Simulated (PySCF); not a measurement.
Radial density of Am(64+) (americium, charge +64)

M06-L, [Ar] 3d10 4s2 4p1, 2P determinant. Computed with PySCF 2.14 in an even-tempered Gaussian basis (18 s from 10 bohr⁻², ratio 2.5; 14 p from 13 bohr⁻², ratio 2.5; 7 d from 23 bohr⁻², ratio 2.5; 4 f from 61 bohr⁻², ratio 2.7; 4 g from 92 bohr⁻², ratio 2.7), with scalar relativity by spin-free X2C-1e.

| r (bohr) | 4πr²ρ (e/bohr) | 4πr²(ρα − ρβ) |
| --- | --- | --- |
| 0.0108 | 134.2 | 0.3143 |
| 0.0181 | 119.5 | 0.8223 |
| 0.0304 | 167.8 | 1.0856 |
| 0.0512 | 166.2 | 0.0780 |
| 0.0861 | 139.5 | 1.4397 |
| 0.145 | 133.3 | 0.4429 |
| 0.244 | 30.93 | 3.8915 |
| 0.410 | 4.670 | 1.8640 |
| 0.690 | 0.01870 | 0.0049 |

Densities and radii are taken from the X2C orbitals without a picture-change correction, which distorts them close to the nucleus.

Spin-orbit coupling, absent here, splits the open shell strongly.
